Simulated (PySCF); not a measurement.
Gas-phase reaction: GeBr2 + 3 CF4 + BrF → GeF4 + 3 CF3Br

Energies from PySCF, thermal terms from the rigid-rotor harmonic-oscillator model, ideal gas at 1 bar. † marks an energy on the PBE0/def2-TZVP geometry and frequencies; other levels use their own. MP2 and CCSD(T) freeze the core. 6-31G* has spherical d functions here. All species are closed-shell singlets. B3LYP is the form with VWN-RPA correlation. Br, Ge: all electrons, no relativistic terms. MP2 isn't extrapolated to the basis-set limit; its ΔH°(298 K) is -207.3 kJ in def2-SVP and -278.6 kJ in def2-TZVPP. CCSD(T) isn't extrapolated to the basis-set limit; its ΔH°(298 K) is -168.1 kJ in def2-SVP and -243.3 kJ in def2-TZVPP. The harmonic model lacks anharmonicity and excited electronic states, which grow with temperature; levels with a mode under 35 cm⁻¹ are left out. Soft modes under 120 cm⁻¹ make the harmonic entropy rough for GeBr2.

ΔH° and ΔS° at 298 K: B3LYP/6-31G* -132 kJ, -136 J/K; CCSD(T)/def2-SVP† -168 kJ, -136 J/K; MP2/def2-TZVPP† -279 kJ, -136 J/K; PBE/def2-SVP -142 kJ, -133 J/K; PBE/def2-TZVP† -195 kJ, -136 J/K; PBE0/def2-QZVP† -201 kJ, -136 J/K.

Question: With the heat capacities included, give log10 K (1 bar) at 500, 800, 1200, 1400, 1600 K from B3LYP/6-31G*, CCSD(T)/def2-SVP†, MP2/def2-TZVPP†, PBE/def2-SVP, PBE/def2-TZVP†, PBE0/def2-QZVP†.

Answer: 
| T (K) | B3LYP/6-31G* | CCSD(T)/def2-SVP† | MP2/def2-TZVPP† | PBE/def2-SVP | PBE/def2-TZVP† | PBE0/def2-QZVP† |
|---|---|---|---|---|---|---|
| 500 | 6.8 | 10.6 | 22.1 | 8.0 | 13.4 | 14.0 |
| 800 | 1.9 | 4.2 | 11.4 | 2.7 | 6.0 | 6.4 |
| 1200 | -0.7 | 0.8 | 5.6 | -0.1 | 2.0 | 2.3 |
| 1400 | -1.4 | -0.1 | 4.0 | -0.9 | 0.9 | 1.1 |
| 1600 | -2.0 | -0.8 | 2.8 | -1.5 | 0.1 | 0.3 |
